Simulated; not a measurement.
ClH$_{2}$OSn, SMILES `[OH][SnH][Cl]` radical. The species carries charge 0 and has multiplicity 2. Sn: def2 effective core potential.

Problem. What are the harmonic wavenumbers in cm⁻¹ at PBE0-D4/def2-TZVP (finite differences of forces, unscaled)? (An estimate is asked.)

Solution. The program gave: 125, 250, 352, 477, 497, 614, 825, 1765, 3876.

Problem. Is this a minimum?

Solution. Yes, all 9 modes are real.

Problem. Give the ideal-gas thermochemistry at 298.15 K and 1 bar (rigid rotor, harmonic oscillator; point group C1, symmetry number 1).

Solution. Zero-point energy 52.5 kJ/mol; H(298) − E = 68.3 kJ/mol; entropy 321.1 J/(mol·K), of which translation 173.1, rotation 109.1, vibration 33.1, electronic 5.8; G(298) − E = -27.4 kJ/mol.

Problem. Rotational constants (cm⁻¹)?

Solution. 0.3151, 0.0948, 0.07451.

Wall-clock times of runs on this molecule (5 atoms): PBE0-D4/def2-TZVP relaxation, 23 s; PBE0-D4/def2-TZVP vibrational analysis, 80 s. They ran on 2 threads (processor not recorded). The program was a development build.
